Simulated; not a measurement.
All-electron atom: Pb V in [Kr] 4d10 4f14 5s2 5p5 5d10 6s1 (not the ground configuration). Calculated with a radial shooting solver on a logarithmic mesh with Libxc functionals: scalar-relativistic Kohn-Sham, r2SCAN, spin-polarised, spherical densities, finite nucleus; open shells are filled with parallel spins first (spin-orbit coupling, left out, can overturn this in heavy ions); meta-GGA in the generalised Kohn-Sham scheme; Fermi nuclear charge, rms radius 5.5012 fm.

Local quantities along the radius. ELF = 1/(1 + alpha^2) is the electron localisation function; alpha = (tau - tau_W)/tau_unif compares the Pauli kinetic energy density with that of the uniform gas (summed over spins); -r V(r) is the screened charge that the Kohn-Sham potential of spin up presents (atomic units); s = |grad rho|/(2 (3 pi^2)^(1/3) rho^(4/3)) is the reduced gradient; r v_xc is r times the local exchange-correlation potential of spin up (hartree bohr, multiplicative part alone). tau is taken from the large components.

| r (bohr) | ELF | alpha | -r V(r) | s | r v_xc |
|---|---|---|---|---|---|
| 0.0006111 | 1.000 | 0.02031 | 81.74 | 1.192 | -0.1261 |
| 0.0007114 | 1.000 | 0.02080 | 81.68 | 1.091 | -0.1340 |
| 0.0008215 | 1.000 | 0.02138 | 81.62 | 1.006 | -0.1430 |
| 0.0009564 | 1.000 | 0.02217 | 81.55 | 0.9284 | -0.1541 |
| 0.001113 | 0.999 | 0.02316 | 81.47 | 0.8613 | -0.1671 |
| 0.001286 | 0.999 | 0.02432 | 81.37 | 0.8066 | -0.1812 |
| 0.001497 | 0.999 | 0.02586 | 81.26 | 0.7575 | -0.1981 |
| 0.001729 | 0.999 | 0.02769 | 81.13 | 0.7184 | -0.2161 |
| 0.002013 | 0.999 | 0.03011 | 80.98 | 0.6843 | -0.2373 |
| 0.002343 | 0.999 | 0.03320 | 80.80 | 0.6570 | -0.2610 |
| 0.002706 | 0.999 | 0.03695 | 80.61 | 0.6372 | -0.2857 |
| 0.00315 | 0.998 | 0.04208 | 80.37 | 0.6222 | -0.3141 |
| 0.003667 | 0.998 | 0.04889 | 80.10 | 0.6132 | -0.3449 |
| 0.004235 | 0.997 | 0.05754 | 79.80 | 0.6100 | -0.3761 |
| 0.00493 | 0.995 | 0.07003 | 79.44 | 0.6123 | -0.4112 |
| 0.00574 | 0.992 | 0.08767 | 79.03 | 0.6206 | -0.4482 |
| 0.006629 | 0.988 | 0.1116 | 78.59 | 0.6338 | -0.4849 |
| 0.007717 | 0.978 | 0.1489 | 78.06 | 0.6532 | -0.5257 |
| 0.008912 | 0.961 | 0.2020 | 77.49 | 0.6758 | -0.5662 |
| 0.01038 | 0.923 | 0.2882 | 76.81 | 0.7018 | -0.6091 |
| 0.01208 | 0.849 | 0.4224 | 76.03 | 0.7248 | -0.6415 |
| 0.01395 | 0.727 | 0.6130 | 75.17 | 0.7341 | -0.6377 |
| 0.01624 | 0.559 | 0.8890 | 74.11 | 0.7149 | -0.5883 |
| 0.01891 | 0.411 | 1.197 | 72.95 | 0.6486 | -0.5704 |
| 0.02183 | 0.340 | 1.395 | 71.81 | 0.5406 | -0.6275 |
| 0.02542 | 0.348 | 1.369 | 70.46 | 0.4101 | -0.7009 |
| 0.02959 | 0.438 | 1.134 | 68.93 | 0.3137 | -0.7521 |
| 0.03417 | 0.567 | 0.8744 | 67.40 | 0.2800 | -0.8840 |
| 0.03978 | 0.684 | 0.6789 | 65.58 | 0.2983 | -0.9861 |
| 0.04594 | 0.739 | 0.5947 | 63.66 | 0.3476 | -1.050 |
| 0.05349 | 0.725 | 0.6163 | 61.45 | 0.4133 | -1.087 |
| 0.06227 | 0.626 | 0.7733 | 59.03 | 0.4680 | -1.085 |
| 0.07191 | 0.472 | 1.057 | 56.52 | 0.4718 | -1.033 |
| 0.08372 | 0.357 | 1.342 | 53.74 | 0.3876 | -1.014 |
| 0.09746 | 0.379 | 1.279 | 50.83 | 0.2604 | -1.067 |
| 0.1126 | 0.516 | 0.9679 | 48.09 | 0.2069 | -1.305 |
| 0.131 | 0.665 | 0.7097 | 44.97 | 0.2479 | -1.467 |
| 0.1513 | 0.714 | 0.6327 | 41.85 | 0.3408 | -1.518 |
| 0.1762 | 0.634 | 0.7599 | 38.42 | 0.4504 | -1.447 |
| 0.2051 | 0.416 | 1.184 | 34.87 | 0.4887 | -1.269 |
| 0.2369 | 0.285 | 1.583 | 31.51 | 0.3552 | -1.144 |
| 0.2757 | 0.381 | 1.275 | 28.30 | 0.1735 | -1.418 |
| 0.321 | 0.602 | 0.8134 | 25.11 | 0.1700 | -1.688 |
| 0.3707 | 0.710 | 0.6385 | 22.13 | 0.2679 | -1.818 |
| 0.4316 | 0.697 | 0.6600 | 19.11 | 0.4037 | -1.749 |
| 0.5024 | 0.564 | 0.8786 | 16.41 | 0.5353 | -1.582 |
| 0.5802 | 0.381 | 1.276 | 14.11 | 0.5881 | -1.366 |
| 0.6755 | 0.305 | 1.511 | 12.18 | 0.4896 | -1.371 |
| 0.7801 | 0.414 | 1.190 | 10.58 | 0.3763 | -1.424 |
| 0.9082 | 0.590 | 0.8342 | 9.134 | 0.3846 | -1.501 |
| 1.057 | 0.653 | 0.7296 | 7.864 | 0.4841 | -1.474 |
| 1.221 | 0.615 | 0.7912 | 6.914 | 0.6179 | -1.416 |
| 1.421 | 0.517 | 0.9672 | 6.133 | 0.7928 | -1.289 |
| 1.655 | 0.402 | 1.219 | 5.592 | 1.018 | -1.160 |
| 1.911 | 0.312 | 1.484 | 5.236 | 1.317 | -1.028 |
| 2.225 | 0.243 | 1.765 | 4.938 | 1.811 | -0.8540 |
| 2.59 | 0.186 | 2.090 | 4.674 | 2.660 | -0.6449 |
| 2.991 | 0.132 | 2.569 | 4.427 | 4.123 | -0.4185 |
| 3.482 | 0.074 | 3.550 | 4.185 | 7.152 | -0.1832 |
| 4.022 | 0.030 | 5.651 | 3.822 | 13.24 | 0.1785 |
| 4.682 | 0.008 | 11.15 | 3.885 | 28.39 | 0.1153 |
| 5.45 | 0.001 | 27.48 | 3.905 | 69.70 | 0.09499 |

On this mesh the ELF has minima near r = 0.022, 0.084, 0.24, 0.68 bohr, which separate the shells, and maxima near 0.046 (0.74), 0.15 (0.71), 0.37 (0.71), 1.1 (0.65).

Run time: the calculation behind this took 0.25 s of wall time on one thread of Arm Neoverse V2. The host was shared with other jobs.
